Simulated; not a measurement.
# Energy profile

The step: BH₂Cl ([BH2][Cl]) + CH₄O ([CH3][OH]) → CH₅BO ([BH2][O][CH3]) + HCl; bonds formed: Cl2–H5; dative contacts that become bonds: B1–O6; bonds broken: B1–Cl2, H5–O6 (atoms numbered as in the saddle structure below).

B1  (-0.826, -0.411, -0.827)
Cl2  (-0.178, 1.589, -1.731)
H3  (-0.053, -1.212, -1.257)
H4  (-1.980, -0.389, -1.109)
H5  (-0.315, 1.228, -0.292)
O6  (-0.503, 0.196, 0.461)
C7  (0.734, -0.180, 1.069)
H8  (1.569, 0.009, 0.388)
H9  (0.702, -1.240, 1.321)
H10  (0.851, 0.410, 1.977)
(Å)

Electronic energies by CCSD(T) at an estimated basis limit (MP2 extrapolated from triple and quadruple zeta, plus CCSD(T) − MP2 in triple zeta), on PBE0-D4/def2-TZVP structures; CH₆BClO, singlet; no counterpoise correction. Program: an electronic-structure code. Basis: def2-TZVPP and def2-QZVPP. Cores are frozen in the correlated methods. Extrapolation: Hartree–Fock as exp(−7.88 √X), correlation as X^−2.97.

Question: Give the profile in eV, counted from the separated reactants. (To be estimated.)

Answer: Computed:
```
                                                                                                                          point      eV
separated: BH₂Cl (linked as [BH2][Cl]; B1, Cl2, H3, H4; singlet) + CH₄O (linked as [CH3][OH]; H5, O6, C7, H8, H9, H10; singlet)   0.000
                                                                                                                start structure  -0.802
                                                                                                                         saddle   0.127
                                                                                                                  end structure  -0.793
                  separated: CH₅BO (linked as [BH2][O][CH3]; B1, H3, H4, O6, C7, H8, H9, H10; singlet) + HCl (Cl2, H5; singlet)  -0.572
```

The T1 diagnostic stays at or below 0.014.

The step is the kind of ligand exchange by which a precursor binds to a hydroxyl group, or is hydrolysed, in atomic layer deposition of oxides.

For scale, one of the runs: CCSD(T)/def2-TZVPP, 219 basis functions (an equivalent command: `dft run in.yaml --threads 4`). The run took 65 s on 4 CPU threads (shared host), with 3.4 GiB of host memory at its peak.
